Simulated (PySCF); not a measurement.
PySCF was given this input:
```python
from pyscf import gto, scf, mcscf, mrpt
import numpy

mol = gto.M(
    atom='''
C     0.017882   -0.126888   -1.227557
C     0.012039   -0.079027   -0.004614
H     0.100932   -0.678824   -2.129085
O    -0.072734    0.493942    2.146165
''',
    basis='cc-pvdz',
    charge=-1,
    spin=0,
    verbose=4,
)

mf = scf.RHF(mol)
mf.kernel()
mc = mcscf.CASCI(mf, 5, 4)
mc.fix_spin_(ss=0.0)
mc.kernel()
occ = numpy.linalg.eigvalsh(mc.fcisolver.make_rdm1(mc.ci, mc.ncas, mc.nelecas))[::-1]
ss = mc.fcisolver.spin_square(mc.ci, mc.ncas, mc.nelecas)[0]
print('natural occupations', occ.round(4), ' <S^2>', round(ss, 4))
e2 = mrpt.NEVPT(mc).kernel()
print('E(NEVPT2) = %.10f' % (mc.e_tot + e2))
```

Question: What does this run give for the SCF-reference HOMO energy, natural occupations of the active orbitals, total energy, SCF-reference HOMO-LUMO gap, SCF-reference Mulliken (on the basis functions themselves) charges in atom order?

Answer: 
```
Item                                                                                                              Result
--------------------------------------------------------------------------------  --------------------------------------
SCF-reference HOMO energy                                                                                       -4.11 eV
natural occupations of the active orbitals                                                  2.00, 1.96, 0.04, 0.00, 0.00
total energy                                                                                              -151.323943 Ha
SCF-reference HOMO-LUMO gap                                                                                     12.81 eV
SCF-reference Mulliken (on the basis functions themselves) charges in atom order  C1 -0.41, C2 -0.28, H3 -0.01, O4 -0.30
```
